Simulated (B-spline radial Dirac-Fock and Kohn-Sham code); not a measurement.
## Scattering functions of I³⁰⁺

System: iodine as I³⁰⁺ in the configuration [Ar] 3d5.

Input file task.json (cfg lists n, l and occupation; rrms is the nuclear radius in fm):

```json
{"items": [{
  "Z": 53,
  "q": 30,
  "cfg": [[1, 0, 2], [2, 0, 2], [2, 1, 6], [3, 0, 2], [3, 1, 6], [3, 2, 5]],
  "A": 127,
  "rrms": 4.75,
  "do": ["scatter"],
  "s": [0.0, 0.04, 0.05, 0.06, 0.07, 0.08, 0.1, 0.12, 0.15, 0.18, 0.22, 0.27, 0.33, 0.4, 0.48, 0.59, 0.72, 0.87, 1.06, 1.28, 1.56, 1.89, 2.3],
  "pz": [0, 0.1, 0.2, 0.3, 0.4, 0.5, 0.6, 0.8, 1.0, 1.2, 1.4, 1.6, 1.8, 2.0, 2.5, 3.0, 4.0, 5.0, 7.0, 10.0, 15.0, 20.0, 30.0, 40.0, 60.0, 100.0],
  "hv_scatter": [1000, 2000, 8047.8, 10000, 100000, 200000, 500000, 1000000]
}]}
```

Command: `python xray_run.py task.json out`

Level of theory: Dirac-Fock orbitals of the configuration average with a finite nucleus; a B-spline atomic structure program. f₀ is the Fourier transform of the spherical electron density, S the Waller-Hartree incoherent function, and s = sin θ/λ. The electron scattering factor follows from the Mott-Bethe formula f_e = 0.023934 Å⁻¹·(Z − f₀)/s².

```csv
s (Å⁻¹),f₀,S,f_e (Å)
0,23.000,0.000,–
0.04,22.985,0.014,448.992
0.05,22.976,0.022,287.437
0.06,22.965,0.032,199.679
0.07,22.953,0.043,146.764
0.08,22.939,0.057,112.420
0.1,22.904,0.088,72.031
0.12,22.862,0.127,50.091
0.15,22.786,0.198,32.140
0.18,22.692,0.284,22.389
0.22,22.542,0.421,15.061
0.27,22.316,0.628,10.074
0.33,21.988,0.925,6.816
0.4,21.536,1.333,4.707
0.48,20.935,1.869,3.331
0.59,19.985,2.704,2.270
0.72,18.721,3.792,1.583
0.87,17.150,5.113,1.134
1.06,15.120,6.779,0.807
1.28,12.895,8.579,0.586
1.56,10.484,10.559,0.418
1.89,8.384,12.437,0.299
2.3,6.742,14.219,0.209
```

f₀ starts at the number of electrons, 23, and has fallen to half at s ≈ 1.44 Å⁻¹. The sum of ⟨r²⟩ over the electrons is 1.302 bohr². For an ion f_e diverges as s goes to zero, because of the net charge.

Values without a named source are computed, but for edge energies of neutral atoms, which are taken from tables.
